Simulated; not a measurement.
Species: Tb III. Configuration: [Xe] 4f9 (the NIST ground configuration). Method: scalar-relativistic Kohn-Sham, PBE, spin-polarised, spherical densities, finite nucleus; open shells are filled with parallel spins first (spin-orbit coupling, left out, can overturn this in heavy ions); Fermi nuclear charge, rms radius 5.06 fm; computed with a radial shooting solver on a logarithmic mesh with Libxc functionals.

Normalised radial functions P(r) = r R(r), r in bohr:

| r | 4f up |
|---|---|
| 0.0007693 | 0.0000 |
| 0.001043 | 0.0000 |
| 0.001413 | 0.0000 |
| 0.001915 | 0.0000 |
| 0.002595 | 0.0000 |
| 0.003517 | 0.0000 |
| 0.004767 | 0.0000 |
| 0.00646 | 0.0000 |
| 0.008686 | 0.0000 |
| 0.01177 | 0.0001 |
| 0.01595 | 0.0002 |
| 0.02162 | 0.0006 |
| 0.0293 | 0.0016 |
| 0.03971 | 0.0047 |
| 0.05382 | 0.0128 |
| 0.07294 | 0.0330 |
| 0.09886 | 0.0787 |
| 0.134 | 0.1713 |
| 0.1816 | 0.3337 |
| 0.2461 | 0.5699 |
| 0.3335 | 0.8354 |
| 0.452 | 1.0338 |
| 0.6126 | 1.0676 |
| 0.8302 | 0.9292 |
| 1.116 | 0.7030 |
| 1.513 | 0.4615 |
| 2.05 | 0.2631 |
| 2.779 | 0.1274 |
| 3.766 | 0.0496 |
| 5.103 | 0.0136 |
| 6.917 | 0.0023 |
| 9.374 | 0.0002 |

4f up: eigenvalue -18.232 eV, 0 radial nodes, <r> = 0.877 bohr, 90 % of the charge inside 1.53 bohr.

Cost: the calculation behind this needed 0.3 s of wall time on one thread (processor not recorded).
